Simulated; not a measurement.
`F/C=C(/F)I` + H–F → `FC=C(F)F` + HI at 298.15 K and 1 bar (substitution at a C–I bond).

Calculated with an electronic-structure code (gas phase, PBE0-D4/def2-TZVP geometries, no zero-point term in ΔE). CBS: MP2 limit from def2 TZ/QZ plus the TZ coupled-cluster correction, frozen cores. This one scheme is used for every species. Elements past krypton have def2 core potentials. For I outer-core shells are correlated without core-valence functions, which leaves a few kJ/mol of doubt a bond.

| species | CCSD(T)/CBS energy (Eh) | H − E (kJ/mol) | S (J/(mol·K)) |
| --- | --- | --- | --- |
| `F/C=C(/F)I` | -573.66914 | 86.5 | 322.9 |
| H–F | -100.39570 | 33.5 | 173.6 |
| `FC=C(F)F` | -376.01861 | 92.1 | 291.6 |
| HI | -298.03592 | 22.7 | 206.5 |

H − E and S are ideal-gas, rigid-rotor, harmonic terms from PBE0-D4/def2-TZVP. 1 Eh = 2625.50 kJ/mol, R = 8.31446 J/(mol·K).

**Question.** By hand: ΔE, ΔH, ΔS and ΔG.

**Answer.** ΔE = (-376.01861) + (-298.03592) − (-573.66914) − (-100.39570) = 0.01031 Eh = 27.1 kJ/mol. Δ(H − E) = 92.1 + 22.7 − 86.5 − 33.5 = -5.2, so ΔH = 21.9 kJ/mol. ΔS = 291.6 + 206.5 − 322.9 − 173.6 = 1.6 J/(mol·K). ΔG = 21.9 − 298.15 × (1.6)/1000 = 21.4 kJ/mol.

**Question.** By hand: the equilibrium constant, and the temperature at which ΔG would vanish if ΔH and ΔS stayed fixed.

**Answer.** log₁₀ K = −ΔG/(RT ln 10) = -3.7. ΔG = 0 at ΔH/ΔS = 13688 K, far beyond where these terms or the molecules hold.

The number of gas molecules stays the same, so ΔS is small and ΔH decides. A doubt of 5 kJ/mol in ΔE shifts log₁₀ K by 0.9 here. These are equilibria of isolated gas molecules and say nothing of rates. Largest T1 diagnostic: 0.013 (customary marks: 0.02 for closed shells, 0.045 for open ones).

Wall-clock times of runs on species here (2 to 6 atoms): PBE0-D4/def2-TZVP relaxation (4 runs), 0.76 to 22 s each; PBE0-D4/def2-TZVP vibrational analysis (4 runs), 1.2 to 88 s each. They ran on 2 threads of Intel Xeon Platinum 8488C (where recorded). Some hosts were shared with other jobs. The program was a development build.
